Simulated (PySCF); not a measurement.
Compounds:

A. SMILES CC(=O)c1ccnnn1
B. SMILES C#CC1=C(C#C)CC1
C. `InChI=1S/C6H11NO/c1-8-6-3-2-4-7-5-6/h5-6H,2-4H2,1H3/t6-/m1/s1`

Spectrum 1. ¹H NMR (500 MHz, computed): δ 3.20 (m, 2H), 2.60 (m, 4H). ¹³C{¹H} NMR (computed): δ 142.1 (C), 96.1 (CH), 82.6 (C), 33.5 (CH2).

Spectrum 2. ¹H NMR (500 MHz, computed): δ 9.66 (d, 1H), 7.97 (d, 1H), 3.24 (s, 3H). ¹³C{¹H} NMR (computed): δ 206.4 (C), 156.0 (CH), 152.9 (C), 118.9 (CH), 30.3 (CH3).

Spectrum 3. ¹H NMR (500 MHz, computed): δ 7.84 (d, 1H), 4.16 (m, 1H), 3.73 (m, 1H), 3.57 (s, 3H), 3.52 (m, 1H), 2.24 (m, 1H), 1.61 (m, 1H), 1.52 (m, 1H), 1.19 (m, 1H). ¹³C{¹H} NMR (computed): δ 168.3 (CH), 79.2 (CH), 58.5 (CH3), 53.2 (CH2), 27.0 (CH2), 24.0 (CH2).

- shielding tensors at PBE0/pcSseg-1 (GIAO)
- J: B3LYP/pcJ-1 (spin–dipole term left out of most H,H and C,H couplings)
- GFN2-xTB geometry
- program: PySCF
- rapidly exchanging positions averaged, gas phase, a single conformation, no relativistic terms

Shifts are taken against calculated references (same method and geometry level): ¹H (σref 31.72), ¹³C (σref 186.93) vs TMS. Multiplet labels drop J under 1 Hz and among equivalent protons, and merge close values. Unscaled 3J(H,H) run several per cent high. Where no couplings were computed, multiplicities follow the n + 1 count of equivalent neighbours, and m marks all less simple cases (inequivalent or close neighbours, rings, F or P nearby). Shifts are as computed. Against solution values, carbons near 30 ppm lie about +3 ppm off and those near 130 ppm about +5 ppm. Of 1211 compounds with measured shifts, 218 miss one by over three times the rms of a fit or turn the order of signals round; such compounds aren't used in these exercises.

Q: Match each spectrum to its structure.

A: 1–B, 2–A, 3–C.

- Spectrum 1 (B): 4 ¹³C signals; δC 142.1 is a fully substituted alkene carbon; δC 96.1 is a terminal alkyne carbon.
- Spectrum 2 (A): 5 ¹³C signals; δC 206.4 is a ketone carbonyl carbon; δC 156.0 is an aromatic CH next to a ring nitrogen.
- Spectrum 3 (C): 6 ¹³C signals; δC 79.2 is an sp3 CH bonded to O; δC 58.5 is a methyl carbon bonded to O.

Wall times: PBE0/pcSseg-1 NMR shielding (3 runs, 14 to 19 atoms), 14 to 31 s each; B3LYP/pcJ-1 indirect spin-spin coupling (14 atoms), 36 s. They ran on one thread of various Arm Neoverse and Intel Xeon processors. Each time covers all that its run computed. The hosts were shared with other jobs, which can slow a run.
